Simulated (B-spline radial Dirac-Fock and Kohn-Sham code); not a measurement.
Level of theory: a relativistic independent-particle model: LDA orbitals of the hole state, radiative multipoles to third order, Auger rates from the Coulomb interaction with a continuum orbital, Dirac-Fock energies; a radial B-spline solver. Free neutral atoms.

Q: Order these holes by fluorescence yield, smallest first.
A. Pb L3 (2p3/2)
B. Dy K (1s)
C. P L3 (2p3/2)
D. Lv L3 (2p3/2)
E. Md L2 (2p1/2)

A: C (0.000195), A (0.340), E (0.538), D (0.625), B (0.942).

Values without a named source are computed, but for edge energies of neutral atoms, which are taken from tables.
